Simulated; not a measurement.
All-electron atom: Tb3+ in [Xe] 4f8. All-electron calculation, scalar-relativistic Kohn-Sham, PBE, spin-polarised, spherical densities, finite nucleus; open shells are filled with parallel spins first (spin-orbit coupling, left out, can overturn this in heavy ions); Fermi nuclear charge, rms radius 5.06 fm. Program: a radial shooting solver on a logarithmic mesh with Libxc functionals.

Normalised radial functions P(r) = r R(r), r in bohr:

r,4d down,5d down
0.002841,0.0002,0.0000
0.003281,0.0002,0.0001
0.00382,0.0004,0.0001
0.004412,0.0006,0.0001
0.005095,0.0008,0.0002
0.005884,0.0012,0.0003
0.006795,0.0018,0.0005
0.007848,0.0027,0.0007
0.009063,0.0039,0.0011
0.01055,0.0059,0.0016
0.01219,0.0086,0.0023
0.01407,0.0126,0.0034
0.01625,0.0183,0.0049
0.01877,0.0264,0.0071
0.02168,0.0378,0.0102
0.02503,0.0536,0.0144
0.02914,0.0769,0.0207
0.03366,0.1069,0.0287
0.03887,0.1465,0.0394
0.04489,0.1979,0.0531
0.05184,0.2624,0.0704
0.05987,0.3408,0.0914
0.06915,0.4319,0.1156
0.0805,0.5377,0.1436
0.09297,0.6391,0.1702
0.1074,0.7293,0.1933
0.124,0.7915,0.2083
0.1432,0.8057,0.2097
0.1654,0.7509,0.1918
0.191,0.6104,0.1500
0.2223,0.3614,0.0786
0.2568,0.0397,-0.0113
0.2966,-0.3366,-0.1130
0.3425,-0.7218,-0.2115
0.3955,-1.0612,-0.2880
0.4568,-1.3019,-0.3244
0.5276,-1.4083,-0.3069
0.6142,-1.3675,-0.2257
0.7093,-1.2083,-0.0959
0.8191,-0.9767,0.0698
0.946,-0.7229,0.2511
1.093,-0.4890,0.4268
1.262,-0.3008,0.5769
1.457,-0.1667,0.6847
1.696,-0.0788,0.7407
1.959,-0.0338,0.7358
2.263,-0.0125,0.6801
2.613,-0.0039,0.5857
3.018,-0.0010,0.4673
3.485,-0.0002,0.3408
4.025,0.0000,0.2239
4.686,0.0000,0.1264
5.411,0.0000,0.0642
6.249,0.0000,0.0281
7.217,0.0000,0.0104

4d down: eigenvalue -175.88 eV, 1 radial node at r = 0.261 bohr, <r> = 0.622 bohr, 90 % of the charge inside 0.935 bohr. 5d down (empty): eigenvalue -24.283 eV, 2 radial nodes at r = 0.253, 0.773 bohr, <r> = 2.17 bohr, 90 % of the charge inside 3.27 bohr.

The calculation behind this needed 0.27 s on one thread of Arm Neoverse V2. The host was shared with other jobs.
